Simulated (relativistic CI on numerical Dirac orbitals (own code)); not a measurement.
## Inner-shell lines of Fr⁵⁷⁺

Calculated at this level of theory: Dirac-Coulomb-Breit CI, separate exchange-only KLI orbitals for each configuration, QED by a radiative potential, valence Slater integrals scaled by 0.85 (own radial code, finite nucleus).

Configurations in the expansion (outside the closed core 1s2 2p6 3s2 3p6 3d10): 2s2 4s2, 2s 4s2 4p, 2s 4s2 5p, 2s 4s 4p 5p, 2s2 4s 4p, 2s 4s 4p2. Levels of other configurations are missing.

The table holds the strongest lines. The upper levels have an inner-shell vacancy. Auger decay, open to those above the ionisation limit, is not computed, and radiative decays to configurations outside the model are missing too. Absolute energies can be off by a few tenths of a per cent, and at this charge the scaling can make term splittings too narrow, so close lines can change order. LS names give the leading component, which can be well under half, for lower levels too. Brackets number the levels in order of energy.

```
   λ (Å)                  Upper                Lower   A (s⁻¹)  gA (s⁻¹)
 0.67953    2s 4s 4p2 5P_2 [12]  2s2 4s 4p 3P°_2 [4]  1.14e+14  5.69e+14
0.679379     2s 4s 4p2 5P_1 [8]  2s2 4s 4p 3P°_1 [3]  2.33e+14  6.98e+14
0.679314    2s 4s2 4p 3P°_1 [6]     2s2 4s2 1S_0 [1]  2.51e+14  7.52e+14
0.679298    2s 4s 4p2 3P_1 [13]  2s2 4s 4p 3P°_2 [4]  2.25e+14  6.75e+14
0.679223    2s 4s 4p2 1P_1 [17]  2s2 4s 4p 1P°_1 [5]  2.15e+14  6.46e+14
0.679126    2s 4s 4p2 3D_3 [14]  2s2 4s 4p 3P°_2 [4]  2.38e+14  1.66e+15
0.679094    2s 4s 4p2 1D_2 [19]  2s2 4s 4p 1P°_1 [5]  2.14e+14  1.07e+15
0.679043     2s 4s 4p2 5P_1 [8]  2s2 4s 4p 3P°_0 [2]  1.23e+14  3.69e+14
0.679003     2s 4s 4p2 3P_0 [9]  2s2 4s 4p 3P°_1 [3]  3.78e+14  3.78e+14
0.678881    2s 4s 4p2 3D_2 [15]  2s2 4s 4p 3P°_2 [4]  1.27e+14  6.33e+14
0.670597    2s 4s 4p2 3P_1 [13]  2s2 4s 4p 3P°_0 [2]  2.35e+14  7.05e+14
0.670519    2s 4s 4p2 3D_2 [15]  2s2 4s 4p 3P°_1 [3]  3.01e+14  1.51e+15
0.670516    2s 4s 4p2 5P_3 [20]  2s2 4s 4p 3P°_2 [4]  9.14e+13  6.40e+14
0.670419   2s 4s2 4p 1P°_1 [11]     2s2 4s2 1S_0 [1]  3.15e+14  9.44e+14
0.670272    2s 4s 4p2 1P_1 [23]  2s2 4s 4p 1P°_1 [5]  4.10e+14  1.23e+15
0.670258    2s 4s 4p2 3P_2 [21]  2s2 4s 4p 3P°_2 [4]  3.88e+14  1.94e+15
0.670141    2s 4s 4p2 3P_0 [16]  2s2 4s 4p 3P°_1 [3]  2.96e+14  2.96e+14
0.670131    2s 4s 4p2 1P_1 [17]  2s2 4s 4p 3P°_1 [3]  2.29e+14  6.86e+14
0.669741    2s 4s 4p2 3S_1 [22]  2s2 4s 4p 3P°_2 [4]  1.98e+14  5.93e+14
0.628197  2s 4s 4p 5p 3D_2 [32]  2s2 4s 4p 3P°_1 [3]  1.07e+14  5.34e+14
0.627904  2s 4s 4p 5p 3D_3 [45]  2s2 4s 4p 3P°_2 [4]  1.08e+14  7.59e+14
0.627902  2s 4s 4p 5p 3D_1 [34]  2s2 4s 4p 3P°_1 [3]  1.01e+14  3.03e+14
0.627853   2s 4s2 5p 3P°_1 [26]     2s2 4s2 1S_0 [1]  1.11e+14  3.34e+14
0.627752  2s 4s 4p 5p 3D_2 [51]  2s2 4s 4p 1P°_1 [5]  1.04e+14  5.20e+14
0.627732  2s 4s 4p 5p 3P_1 [46]  2s2 4s 4p 3P°_2 [4]  1.03e+14  3.08e+14
0.627687  2s 4s 4p 5p 3D_2 [47]  2s2 4s 4p 3P°_2 [4]  6.35e+13  3.18e+14
0.624509  2s 4s 4p 5p 3D_2 [39]  2s2 4s 4p 3P°_1 [3]  8.88e+13  4.44e+14
0.624489  2s 4s 4p 5p 3D_1 [40]  2s2 4s 4p 3P°_1 [3]  1.25e+14  3.76e+14
0.624459  2s 4s 4p 5p 3D_1 [37]  2s2 4s 4p 3P°_0 [2]  1.39e+14  4.17e+14
 0.62439  2s 4s 4p 5p 3P_2 [53]  2s2 4s 4p 3P°_2 [4]  7.04e+13  3.52e+14
0.624344  2s 4s 4p 5p 3D_3 [54]  2s2 4s 4p 3P°_2 [4]  1.10e+14  7.72e+14
0.624343  2s 4s 4p 5p 3D_2 [60]  2s2 4s 4p 1P°_1 [5]  8.52e+13  4.26e+14
0.624285   2s 4s2 5p 1P°_1 [31]     2s2 4s2 1S_0 [1]  1.46e+14  4.38e+14
0.624279  2s 4s 4p 5p 3P_1 [55]  2s2 4s 4p 3P°_2 [4]  1.39e+14  4.17e+14
0.624128  2s 4s 4p 5p 3P_2 [57]  2s2 4s 4p 3P°_2 [4]  7.06e+13  3.53e+14
```

The run behind this took 0.2 s of wall time on one thread (processor not recorded).
